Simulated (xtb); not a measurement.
xtb input:

```bash
xtb mol.xyz --gfn 2 --sp --chrg 0 --uhf 1
```
mol.xyz:
```
11

C     -2.28603540     0.56971394    -0.23887847
Si    -0.84880756    -0.63947666    -0.34701348
B      0.97053738     0.03889758     0.16688809
O      1.20571254     1.37932142     0.06192004
O      2.01394415    -0.76449954     0.55573330
H     -2.56785516     0.74408641     0.80301568
H     -3.16419389     0.19598333    -0.76724496
H     -2.00031444     1.52740684    -0.67554541
H     -1.19130214    -1.96372293     0.24500893
H      2.11624795     1.61552360     0.28414008
H      1.79699548    -1.69795074     0.62641794
```

Q: Which total energy does the run end on?

A: -16.30523 Eh (GFN2-xTB).
